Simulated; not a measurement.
Results of a calculation; reference values are marked as such.
All-electron atom: K2+ in [Ne] 3s1 3p5 4s1 (not the ground configuration).

Code: a radial shooting solver on a logarithmic mesh with Libxc functionals. Model: Dirac Kohn-Sham, PBE, spin-unpolarised, spherical densities, point nucleus; open shells fill j = l - 1/2 first.

Energy parts (hartree):
total: -599.11991
kinetic: 603.34008
electron-nucleus: -1408.15901
Hartree: 238.00614
exchange-correlation: -32.30711

Orbitals (lengths in bohr, moments of r in powers of bohr):
| orbital | occ. | eigenvalue (hartree) | <r^2> | small-component weight |
|---|---|---|---|---|
| 1s1/2 | 2 | -130.7147 | 0.008836 | 4.60e-03 |
| 2s1/2 | 2 | -14.23029 | 0.1776 | 7.57e-04 |
| 2p1/2 | 2 | -11.61283 | 0.1504 | 7.36e-04 |
| 2p3/2 | 4 | -11.50621 | 0.1524 | 7.30e-04 |
| 3s1/2 | 1 | -2.34304 | 1.664 | 1.52e-04 |
| 3p1/2 | 2 | -1.70570 | 1.966 | 1.30e-04 |
| 3p3/2 | 3 | -1.69373 | 1.985 | 1.29e-04 |
| 3d3/2 | 0 | -0.77723 | 3.220 | 7.65e-05 |
| 3d5/2 | 0 | -0.77638 | 3.227 | 7.64e-05 |
| 4s1/2 | 1 | -0.61065 | 11.47 | 3.23e-05 |
| 4p1/2 | 0 | -0.46919 | 15.13 | 2.60e-05 |
| 4p3/2 | 0 | -0.46744 | 15.23 | 2.59e-05 |

The highest occupied level is 4s1/2 at -16.617 eV. The configuration is held as typed, so some empty levels lie below it. The density falls to 0.001 e/bohr^3 at r = 4.14 bohr. Summed over all electrons, <r^2> = 24.31 bohr^2, which gives a Langevin (diamagnetic) susceptibility term of -19.3 x 10^-6 cm^3/mol.

The calculation behind this needed 0.11 s of wall time on one thread (processor not recorded).
